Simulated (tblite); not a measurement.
Compound: C₅H₁₀ClN.
SMILES with atom numbers: `[CH3:1][C@H:2]([NH2:3])[CH2:4]/[CH:5]=[CH:6]/[Cl:7]` (hydrogens: H8, H9, H10 on C1; H11 on C2; H12, H13 on N3; H14, H15 on C4; H16 on C5; H17 on C6)

Computed with GFN2-xTB (tblite), gas phase: Langevin dynamics at 300 K from the optimised GFN2-xTB geometry, time step 0.5 fs, friction 0.01 fs⁻¹, 2000 steps.

Start geometry:
```
atom  x, y, z in Å
C1     -0.906   -0.982    0.837
C2     -0.761    0.505    0.496
N3     -2.015    1.149    0.141
C4      0.224    0.700   -0.670
C5      1.611    0.300   -0.293
C6      2.262   -0.697   -0.864
Cl7     3.858   -1.160   -0.404
H8     -1.284   -1.532   -0.024
H9      0.056   -1.401    1.119
H10    -1.599   -1.116    1.666
H11    -0.374    1.035    1.375
H12    -2.426    0.691   -0.667
H13    -2.678    1.075    0.905
H14     0.212    1.758   -0.939
H15    -0.115    0.121   -1.530
H16     2.072    0.865    0.506
H17     1.856   -1.298   -1.663
```

The statistics below take the 31 frames saved every 25 fs from 250 to 1000 fs; their kinetic temperature (all 3N coordinates) averages 314 K.

Q: How do the bond lengths spread?

A: 
| bond | start (Å) | mean (Å) | standard deviation (Å) | shortest (Å) | longest (Å) |
| --- | --- | --- | --- | --- | --- |
| C1–C2 | 1.533 | 1.539 | 0.037 | 1.468 | 1.636 |
| C2–N3 | 1.455 | 1.456 | 0.028 | 1.407 | 1.521 |
| C2–C4 | 1.538 | 1.551 | 0.034 | 1.505 | 1.635 |
| C4–C5 | 1.492 | 1.499 | 0.030 | 1.436 | 1.547 |
| C5=C6 | 1.321 | 1.325 | 0.015 | 1.291 | 1.354 |
| C6–Cl7 | 1.724 | 1.736 | 0.045 | 1.663 | 1.824 |
| C1–H8 | 1.089 | 1.094 | 0.024 | 1.058 | 1.155 |
| C1–H9 | 1.087 | 1.088 | 0.036 | 1.018 | 1.159 |
| C1–H10 | 1.089 | 1.093 | 0.029 | 1.017 | 1.147 |
| C2–H11 | 1.097 | 1.101 | 0.025 | 1.053 | 1.147 |
| N3–H12 | 1.015 | 1.019 | 0.019 | 0.979 | 1.057 |
| N3–H13 | 1.014 | 1.018 | 0.045 | 0.947 | 1.094 |
| C4–H14 | 1.092 | 1.096 | 0.027 | 1.036 | 1.147 |
| C4–H15 | 1.091 | 1.097 | 0.028 | 1.031 | 1.158 |
| C5–H16 | 1.081 | 1.091 | 0.040 | 1.003 | 1.170 |
| C6–H17 | 1.079 | 1.081 | 0.023 | 1.031 | 1.112 |

Q: Give the same statistics for bond angles, one of each kind among heavy atoms.

A: 
| angle | start (°) | mean (°) | standard deviation (°) | smallest (°) | largest (°) |
| --- | --- | --- | --- | --- | --- |
| C1–C2–N3 | 113.7 | 113.5 | 2.9 | 108.0 | 120.2 |
| C1–C2–C4 | 110.6 | 111.1 | 3.7 | 102.4 | 116.6 |
| N3–C2–C4 | 108.1 | 108.1 | 2.8 | 102.3 | 116.3 |
| C2–C4–C5 | 111.7 | 113.4 | 5.2 | 105.1 | 130.1 |
| C4–C5–C6 | 123.4 | 124.2 | 5.3 | 112.2 | 133.5 |
| C5–C6–Cl7 | 122.9 | 122.3 | 5.3 | 111.8 | 134.6 |

Q: How far does each atom move about its mean position (frames aligned on the start, all atoms weighted alike), and what rms force does it feel?

A: 
```tsv
atom	rms displacement (Å)	rms force (eV/Å)
C1	0.17	2.02
C2	0.10	1.72
N3	0.15	2.03
C4	0.12	1.86
C5	0.18	2.20
C6	0.25	1.55
Cl7	0.32	0.97
H8	0.42	0.83
H9	0.43	1.26
H10	0.40	1.02
H11	0.22	0.90
H12	0.23	0.85
H13	0.30	1.88
H14	0.23	0.99
H15	0.24	1.02
H16	0.58	1.32
H17	0.66	0.89
```

The displacements run from 0.10 to 0.66 Å, the largest at H17.

Q: How widely does the potential energy scatter, against a harmonic estimate?

A: Mean 0.65 eV above the start, standard deviation 0.141 eV, range 0.42 to 0.99 eV. For 45 classical harmonic modes at 300 K the canonical values are 45kT/2 = 0.58 eV and kT·√(45/2) = 0.123 eV.

The run is classical and short, so these are rough statistics of one trajectory.

The cost below is that of the whole dynamics run. Time: 13 s wall; peak memory 0.18 GiB. Hardware: Arm Neoverse V1, one thread, shared host with 32 logical CPUs at a one-minute load of 24.
